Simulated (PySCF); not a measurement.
## A survey of ³³S NMR shifts

Computed data (PySCF): σ from GIAO-PBE0/pcSseg-1, structure optimised with GFN2-xTB. No relativistic terms, fast rotation and ring inversion assumed for equivalent nuclei, one computed conformer, no solvent model.

Shieldings were converted by a linear fit to measured shifts: ³³S: δ = 158.28 − 0.937σ (rms 33.3 ppm, 20 shifts vs sulfate, solution or neat liquid). Occasional misses reach two or three times the rms, and more in compound classes unlike the fitted ones.

Problem. Give the ³³S shifts of `CC(C)[P@@](C)(=S)C(F)(F)F`.

Solution. 
| compound | environment | δ (ppm) |
| --- | --- | --- |
| CC(C)[P@@](C)(=S)C(F)(F)F | sulfur bonded to P | -601 |

Problem. Order these by ³³S shift, lowest first.
A. CC#CC(=S)CCl
B. O=C(O)c1csc(Cl)c1
C. C#CC[P@@](=S)(C=C)C(F)(F)F
D. [SiH3]CS[Si@@H](Cl)C1CC1
E. Cc1pc(C(F)(F)F)c(C)s1

Solution. C (-609 ppm, sulfur bonded to P), D (-442 ppm, sulfur bonded to C, Si), B (-65 ppm, aromatic ring sulfur), E (30 ppm, aromatic ring sulfur), A (741 ppm, thione sulfur).

Timing: 6 timed runs behind this (PBE0/pcSseg-1 NMR shielding; inputs of 12 to 20 atoms) took 32 s to 2.2 min of wall time each (median 54 s), on one thread of Arm Neoverse V1 or Intel Xeon at 2.7 GHz (where recorded). Some hosts were shared with other jobs.
